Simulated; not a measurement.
Reactions of CH7AlClNSi (`[NH2][Al]([Cl])[CH2][SiH3]`).

Gas-phase electronic energies from the program, PBE0-D4/def2-TZVP geometries. CCSD(T)/CBS is the MP2 limit (def2-TZVPP, def2-QZVPP) plus CCSD(T) − MP2 in def2-TZVPP, frozen cores. This one scheme is used for every species, atoms too. DFT in def2-TZVPP. Open shells (•) are unrestricted, without spin–orbit coupling. Spin–orbit coupling would lower the free atoms: a little for Al, C, Cl, Si. Each species was taken in one conformer, which may not be the lowest.

| reaction | r2SCAN-D4 (kJ/mol) | ωB97X-V (kJ/mol) | CCSD(T)/CBS(def2) (kJ/mol) |
| --- | --- | --- | --- |
| `[NH2][Al]([Cl])[CH2][SiH3]` + `C#CO` → `OC#C[SiH3]` + `[CH3][Al]([NH2])[Cl]` | -41 | -36 | -36 |
| `[NH2][Al]([Cl])[CH2][SiH3]` + NH₃ → `[NH2][Al]([NH2])[Cl]` + `C[SiH3]` | -71 | -72 | -70 |
| `[NH2][Al]([Cl])[CH2][SiH3]` → `[CH3][AlH][NH][SiH2]Cl` | 19 | 15 | 16 |
| `[NH2][Al]([Cl])[CH2][SiH3]` → `[NH2][AlH][CH2][SiH2]Cl` | 66 | 63 | 65 |
| `[NH2][Al]([Cl])[CH2][SiH3]` → Al• + C• + Cl• + 7 H• + N• + Si• | 4078 | 4096 | 4082 |
| `[NH2][Al]([Cl])[CH2][SiH3]` + `F[SiH2]N[SiH3]` → `F[SiH2]N([SiH3])[SiH3]` + `[CH3][Al]([NH2])[Cl]` | -43 | -43 | -45 |
| `[NH2][Al]([Cl])[CH2][SiH3]` + `O[SiH2]O` → `O[SiH2]OC[SiH3]` + `[NH2][AlH][Cl]` | 137 | 128 | 138 |
| `[NH2][Al]([Cl])[CH2][SiH3]` + `N=C=C(O)F` → `OC(F)=C=N[SiH3]` + `[CH3][Al]([NH2])[Cl]` | -40 | -40 | -40 |
| `[NH2][Al]([Cl])[CH2][SiH3]` + HCl → `[NH2][Al]([Cl])[Cl]` + `C[SiH3]` | -148 | -146 | -144 |
| `[NH2][Al]([Cl])[CH2][SiH3]` + `FC1BO1` → `[SiH3][CH2][AlH][Cl]` + `NB1OC1F` | -9 | -9 | -2 |

Largest T1 diagnostic: 0.018, for Al•.

Wall-clock times of runs on species here (2 to 13 atoms): PBE0-D4/def2-TZVPP single point (21 runs), 0.2 to 8.5 s each on 2 to 4 threads; PBE0-D4/def2-TZVP vibrational analysis (16 runs), 1.5 s to 5.2 min each on 2 to 4 threads, plus one NVIDIA H100 GPU for one of the runs. They ran on various AMD EPYC, Arm Neoverse and Intel Xeon processors (where recorded). Some hosts and some GPUs were shared with other jobs. The program was a development build.
